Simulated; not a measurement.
Species: Sg2.6+. Configuration: [Rn] 5f14 6d(3/2: 2.4, 5/2: 0) 7s1 (fractional occupations, a model configuration).

Method: Dirac Kohn-Sham, LDA (Slater exchange, Perdew-Wang correlation), spin-unpolarised, spherical densities, point nucleus; computed with a radial shooting solver on a logarithmic mesh with Libxc functionals.

Energy parts (eV):
| part | energy |
|---|---|
| total | -1110413.44 |
| kinetic | 1518262.43 |
| electron-nucleus | -3012607.98 |
| Hartree | 400517.57 |
| exchange-correlation | -16585.46 |

Orbitals (lengths in bohr, moments of r in powers of bohr; <r^-3> diverges for s and p1/2):
orbital	occ.	eigenvalue (eV)	<r^4>	<r^2>	<r^-3>	<1/r>
1s1/2	2	-165845.0	8.697e-08	0.0001689	-	165.6
2s1/2	2	-32838.19	0.00001087	0.002429	-	43.40
2p1/2	2	-31774.00	5.915e-06	0.001612	-	43.12
2p3/2	4	-23786.17	0.00001510	0.002765	59850	26.91
3s1/2	2	-8666.723	0.0003893	0.01593	-	15.36
3p1/2	2	-8190.118	0.0003215	0.01409	-	15.20
3p3/2	4	-6282.438	0.0006328	0.02009	15830	10.88
3d3/2	4	-5585.124	0.0003856	0.01480	2858	10.78
3d5/2	6	-5238.500	0.0004609	0.01634	1994	10.07
4s1/2	2	-2407.059	0.007438	0.07209	-	6.551
4p1/2	2	-2185.418	0.007323	0.07071	-	6.417
4p3/2	4	-1653.935	0.01322	0.09560	4508	4.939
4d3/2	4	-1320.978	0.01282	0.09174	787.9	4.772
4d5/2	6	-1230.758	0.01487	0.09902	531.4	4.519
4f5/2	6	-791.9676	0.01287	0.08684	141.6	4.297
4f7/2	8	-766.0715	0.01379	0.09010	129.6	4.202
5s1/2	2	-602.8777	0.1137	0.2856	-	3.004
5p1/2	2	-508.5356	0.1283	0.3010	-	2.882
5p3/2	4	-362.7703	0.2347	0.4069	1227	2.306
5d3/2	4	-229.0840	0.3354	0.4752	188.6	2.093
5d5/2	6	-208.0121	0.3964	0.5160	124.2	1.988
5f5/2	6	-55.9178	1.356	0.8593	21.23	1.543
5f7/2	8	-52.2028	1.535	0.9096	18.91	1.499
6s1/2	2	-115.3900	2.403	1.300	-	1.276
6p1/2	2	-85.0090	3.534	1.555	-	1.152
6p3/2	4	-59.4239	7.731	2.289	200.0	0.9091
6d3/2	2.4	-27.3551	29.68	4.296	17.23	0.6559
6d5/2	0	-25.4929	36.73	4.788	10.80	0.6171
7s1/2	1	-27.3124	76.93	7.363	-	0.4954

The highest occupied level is 7s1/2 at -27.312 eV. The density falls to 0.001 e/bohr^3 at r = 3.90 bohr. Summed over all electrons, <r^2> = 55.96 bohr^2, which gives a Langevin (diamagnetic) susceptibility term of -44.3 x 10^-6 cm^3/mol.

The run behind this took 0.31 s on one thread (processor not recorded).
